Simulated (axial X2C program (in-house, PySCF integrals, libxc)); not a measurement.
Which molecule has these constants?

Computed with an axial X2C code built on PySCF integrals, spin-free (one-electron X2C) or two-component (2c: spin–orbit coupling with atomic mean-field Coulomb and Gaunt terms, which also bring small scalar terms), in Dyall basis sets with cores contracted in-house; open shells are unrestricted.

A two-component PBE0 calculation in a Dyall 3-zeta basis gave Re = 1.038 Å, ωe = 3312.8 cm⁻¹, De = 3.69 eV, dipole magnitude 1.53 D, Ω = 1.

Problem. Which molecule is it?
A. NH
B. NaN
C. KN
D. FrN
E. RbN

Solution. A. The others have FrN 2.777 Å and 261.6 cm⁻¹ (Ω = 1); NaN 2.237 Å and 391.5 cm⁻¹ (Ω = 1); KN 2.534 Å and 310.8 cm⁻¹ (Ω = 1); RbN 2.642 Å and 276.8 cm⁻¹ (Ω = 1).

Each entry is the lowest single determinant of a limited PBE0 search at one distance. De goes to single-determinant-based atoms at the same level (for ions the charge split of lowest energy) and is withheld (n/a) where an atom does not fit its ground term or J level. Main or longest-lived isotopes. One determinant is a doubtful description, or other states lie close, for NH, FrN, NaN, KN, RbN; these need not be ground states, and all values refer to the states named. Some open-shell Ω = 0 determinants are out of reach, so the Ω given for NH, FrN, NaN, KN, RbN need not be the lowest component. With several unpaired electrons the Ω given is that of one determinant, not necessarily of the lowest component.

Run times: 5 timed runs behind this (inputs of 2 atoms) needed 1.2 to 14 s of wall time each (median 4.9 s), on one thread of various Arm Neoverse and Intel Xeon processors. The hosts were shared with other jobs, which can slow a run.
